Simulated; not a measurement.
System: GeH2F, charge 0, doublet. GeH2F (SMILES [F][GeH2], doublet).
B3LYP-D3(BJ)/def2-TZVP minimum from the program:
```
Ge
F 1 1.7587
H 1 1.5548 2 105.00
H 1 1.5548 3 113.00 2 113.87
```
Charge 0, spin multiplicity 2.

Wanted: atomisation energy (electronic, to ground-state atoms), in kJ/mol. Open shells are spin-unrestricted; no spin-orbit coupling. Correlated methods leave the cores frozen (noble-gas shells, and filled d and f shells in the p block). No relativity. CBS(X,Y): correlation extrapolated as X^-3, Hartree-Fock from the larger set (Q,5: extrapolated as (X+1)exp(-9√X)). A bracket is a step between two methods taken in the basis named. Double hybrids freeze cores in their MP2 part. Where a partner has so few electrons that a lower coupled-cluster level is exact, that level stands in.

CCSD(T)/CBS(cc-pVQZ,cc-pV5Z) + [CCSDT(Q) - CCSD(T)]/cc-pVTZ + [CCSDTQ - CCSDT(Q)]/cc-pVDZ gives 1036.8 kJ/mol.

How far off this value is PBE/def2-TZVPD, in which direction, and which of these levels come nearer: r2SCAN/def2-TZVPD, B3LYP/def2-TZVPD, PBE0/def2-TZVPD, wB97M-V/def2-TZVPD, B2PLYP/def2-TZVPD, CCSD(T)/CBS(cc-pVQZ,cc-pV5Z)?

PBE gives 1031.3 kJ/mol, 5.5 kJ/mol below it. Differences of the others: r2SCAN/def2-TZVPD 1.6; B3LYP/def2-TZVPD -19.9; PBE0/def2-TZVPD -31.6; wB97M-V/def2-TZVPD -16.4; B2PLYP/def2-TZVPD -22.9; CCSD(T)/CBS(cc-pVQZ,cc-pV5Z) -0.3 kJ/mol. Nearer than PBE: r2SCAN/def2-TZVPD, CCSD(T)/CBS(cc-pVQZ,cc-pV5Z).
